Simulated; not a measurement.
Species: C3H7N, SMILES `C/C=C\N` (charge 0, multiplicity 1), formula C3H7N.

How many basis functions does frozen-core CCSD(T)/cc-pVTZ // PBE0-D4/def2-TZVP run with an electronic-structure code use, how many core orbitals are frozen, and how many electrons are correlated?

218 basis functions and 4 frozen orbitals, which leaves 24 correlated electrons. Core time is of the order of minutes.
